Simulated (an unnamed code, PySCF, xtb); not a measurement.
Gas-phase reaction R1 → P1, each structure at its B3LYP-D3(BJ)/def2-TZVP stationary point, reached from a drawn start; harmonic modes at that level show minima.
R1, BFGeH6O (SMILES BO.[F][GeH3]) (charge 0, multiplicity 1):
```xyz
10

Ge    -1.0424    -0.9522    -1.0880
H     -1.2401    -2.0289    -2.1647
H     -1.1060     0.4700    -1.6480
H     -1.9483    -1.1722     0.1283
F      0.6097    -1.1946    -0.5195
B      1.2491     1.0350     0.7646
H      1.3991     1.5648    -0.2916
H      2.1507     0.5406     1.3722
O     -0.0013     1.0844     1.2944
H     -0.0704     0.6532     2.1526
```
P1, BFGeH6O (SMILES BF.[OH][GeH3]) (charge 0, multiplicity 1):
```json
[
 {"atom": "B", "x (Å)": "-1.4652", "y (Å)": "-0.7996", "z (Å)": "1.0854"},
 {"atom": "H", "x (Å)": "-1.2877", "y (Å)": "-1.9767", "z (Å)": "1.1140"},
 {"atom": "H", "x (Å)": "-2.3342", "y (Å)": "-0.2564", "z (Å)": "0.4801"},
 {"atom": "F", "x (Å)": "-0.6661", "y (Å)": "-0.0402", "z (Å)": "1.8345"},
 {"atom": "Ge", "x (Å)": "1.0790", "y (Å)": "0.2366", "z (Å)": "-1.0723"},
 {"atom": "H", "x (Å)": "1.2575", "y (Å)": "0.6509", "z (Å)": "-2.5355"},
 {"atom": "H", "x (Å)": "-0.1357", "y (Å)": "-0.7173", "z (Å)": "-0.9195"},
 {"atom": "H", "x (Å)": "2.3300", "y (Å)": "-0.4589", "z (Å)": "-0.5036"},
 {"atom": "O", "x (Å)": "0.7439", "y (Å)": "1.7590", "z (Å)": "-0.1982"},
 {"atom": "H", "x (Å)": "0.4785", "y (Å)": "1.6026", "z (Å)": "0.7149"}
]
```

P less R. No zero-point or thermal terms; no spin–orbit coupling. One arrangement of each flexible species, with no search for the lowest. No counterpoise correction.

Correlated levels freeze the cores. CBS: X⁻³ extrapolation of the correlation energy, Hartree–Fock from the larger set.

The values were computed with the unnamed code; PySCF for M06-2X and the D3/D4 terms; xtb for the GFN methods. Each number belongs to the level named beside it.

The comparison value is 9.78 kcal/mol (MP2/CBS(aug-cc-pVTZ, aug-cc-pVQZ) + ΔCCSD(T)/aug-cc-pVTZ). It is a level with limits of its own, not the exact answer.

Q: Order these levels by how close they come to the comparison value for the reaction energy, closest first: M06-2X/def2-TZVPPD, GFN1-xTB, CCSD(T)/aug-cc-pVDZ, B2PLYP-D4/def2-TZVPPD. Give each level's value less the comparison value.

A: M06-2X/def2-TZVPPD (-0.06 kcal/mol), B2PLYP-D4/def2-TZVPPD (-0.35 kcal/mol), GFN1-xTB (1.84 kcal/mol), CCSD(T)/aug-cc-pVDZ (2.84 kcal/mol)
